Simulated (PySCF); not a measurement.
# How exact exchange moves a shielding

Molecule: `C1[CH2][GeH2][CH2]1`, C₃H₈Ge.

Bonds (- single, = double, # triple, : aromatic): C1-C2 1.548 Å, C2-Ge3 1.979 Å, Ge3-C4 1.979 Å, C4-C1 1.548 Å. C1 carries H5, H6; C2 carries H7, H8; Ge3 carries H9, H10; C4 carries H11, H12.

GIAO shieldings (ppm, equivalent atoms averaged) in PySCF 2.14 on the PBE0-D3(BJ)/def2-SVP geometry, basis pcSseg-2, gas phase, non-relativistic:

```csv
functional,exact exchange (%),σ(C1),σ(C2/C4),σ(Ge3)
BLYP,0,143.2,152.5,1357.5
BP86,0,148.8,158.2,1375.8
PBE,0,149.1,158.9,1388.1
PBE0,25,156.1,166.0,1447.0
mPW1PW91,25,155.3,165.0,1439.2
BHandHLYP,50,157.0,166.7,1476.8
HF,100,167.7,178.0,1590.4
```

(1) Fit each shielding as a line in the percentage of exact exchange.

(2) What does the line predict for B3LYP (20 %), and what does the run give?

Results:

(1) σ(C1) = 148.1 + 0.20 x (rms 2.4 ppm); σ(C2/C4) = 157.6 + 0.21 x (rms 2.5 ppm); σ(Ge3) = 1378.2 + 2.14 x (rms 11.3 ppm). The functionals also differ in their semilocal parts, which the line can't hold; Hartree–Fock has no correlation at all.

(2) σ(C1): 152.1 predicted, 149.5 computed; σ(C2/C4): 161.8 predicted, 159.0 computed; σ(Ge3): 1421.0 predicted, 1406.3 computed ppm.

Timing: 8 timed runs behind this (inputs of 12 atoms) took 30 to 56 s of wall time each (median 40 s), on one thread of Arm Neoverse V1 or Intel Xeon 6975P-C. Of these: BHandHLYP/pcSseg-2 NMR shielding, 30 s; mPW1PW91/pcSseg-2 NMR shielding, 36 s; PBE/pcSseg-2 NMR shielding, 53 s; BLYP/pcSseg-2 NMR shielding, 56 s. This isn't a like-for-like benchmark. The hosts were shared, so the times are rough.
